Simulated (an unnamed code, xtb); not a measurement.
Relative energy of two structures of CH6GaNSi

We compare X, a singlet given by its coordinates, with Y, a singlet given by its coordinates. Both are isolated molecules in the gas phase, relaxed with B3LYP-D3(BJ)/def2-SVP.

X (Å):

```xyz
10

C    -0.5987   -1.7217    1.3387
Ga   -2.3866   -0.7924    2.0894
N    -1.6358    0.3943   -0.2018
Si   -0.0791   -0.4462    0.1122
H    -2.2458   -0.0154   -0.9097
H    -1.6155    1.4009   -0.3594
H     0.1449   -1.9697    2.1139
H    -0.9186   -2.6682    0.8625
H     0.7916    0.6093    0.7114
H     0.5514   -0.8900   -1.1750
```

Close contacts (Å): C1–Ga2 2.15, C1–Si4 1.84, N3–Si4 1.80, C1–H7 1.10, C1–H8 1.11, N3–H5 1.02, N3–H6 1.02, Si4–H9 1.49, Si4–H10 1.50.

Y (Å):

```json
{"atom": "C", "x (Å)": "1.6486", "y (Å)": "-0.1061", "z (Å)": "-0.0012"}
{"atom": "Ga", "x (Å)": "-2.6278", "y (Å)": "-0.2390", "z (Å)": "-1.6377"}
{"atom": "N", "x (Å)": "-0.9371", "y (Å)": "-1.0398", "z (Å)": "-1.2903"}
{"atom": "Si", "x (Å)": "-0.0261", "y (Å)": "-0.9477", "z (Å)": "0.1952"}
{"atom": "H", "x (Å)": "2.2930", "y (Å)": "-0.6690", "z (Å)": "-0.6967"}
{"atom": "H", "x (Å)": "2.1736", "y (Å)": "-0.0424", "z (Å)": "0.9665"}
{"atom": "H", "x (Å)": "1.5293", "y (Å)": "0.9143", "z (Å)": "-0.3995"}
{"atom": "H", "x (Å)": "0.1997", "y (Å)": "-2.2945", "z (Å)": "0.8124"}
{"atom": "H", "x (Å)": "-0.5114", "y (Å)": "-1.5937", "z (Å)": "-2.0372"}
{"atom": "H", "x (Å)": "-0.8785", "y (Å)": "-0.1500", "z (Å)": "1.1341"}
```

Close contacts (Å): C1–Si4 1.88, Ga2–N3 1.90, N3–Si4 1.74, C1–H5 1.10, C1–H6 1.10, C1–H7 1.10, N3–H9 1.02, Si4–H8 1.50, Si4–H10 1.50.

Task: Which of the two would you expect CCSD(T)/def2-SVP + ΔMP2/def2-TZVPP electronic energies to favour?

Result: Structure Y; the calculation gives E(Y) − E(X) = −19.9 kcal/mol.

Level by level:

```tsv
level	geometry	E(Y) − E(X) (kcal/mol)	departure from the last row (kcal/mol)	job, with rough time for the two
GFN2-xTB	GFN2-xTB	−28.3	−8.4	optimisation
HF/STO-3G	GFN2-xTB	−29.0	−9.1	single point, 7 s
r2SCAN-D4/def2-SVP	GFN2-xTB	−20.2	−0.3	single point, 7.5 s
B3LYP-D3(BJ)/def2-SVP	B3LYP-D3(BJ)/def2-SVP	−19.2	+0.6	optimisation, 1.8 min
HF/def2-SVP	B3LYP-D3(BJ)/def2-SVP	−22.2	−2.4	part of the CCSD(T) run
MP2/def2-SVP	B3LYP-D3(BJ)/def2-SVP	−20.9	−1.1	part of the CCSD(T) run
CCSD(T)/def2-SVP	B3LYP-D3(BJ)/def2-SVP	−20.7	−0.9	single point
CCSD(T)/def2-SVP + ΔMP2/def2-TZVPP	B3LYP-D3(BJ)/def2-SVP	−19.9		single point, 56 s
```

None of the levels shown reverses the order. The largest departure from CCSD(T)/def2-SVP + ΔMP2/def2-TZVPP is that of HF/STO-3G, 9.1 kcal/mol. The last row adds to CCSD(T) the change of the MP2 difference between the two basis sets, here +0.9 kcal/mol.

With harmonic frequencies from B3LYP-D3(BJ)/def2-SVP (ideal gas, rigid rotor, one conformer each, 400 K, 1 atm): the zero-point term adds +0.2 kcal/mol; ΔH is −19.7 and ΔG −20.2 kcal/mol.

The correlated steps freeze 16 core orbitals; the filled d shell of Ga is correlated, in a basis made for valence electrons. Run with the unnamed code, xtb 6.7.1; the last row on 2 threads of Intel(R) Xeon(R) Processor @ 2.50GHz (Skylake/Cascade Lake) on a shared host.
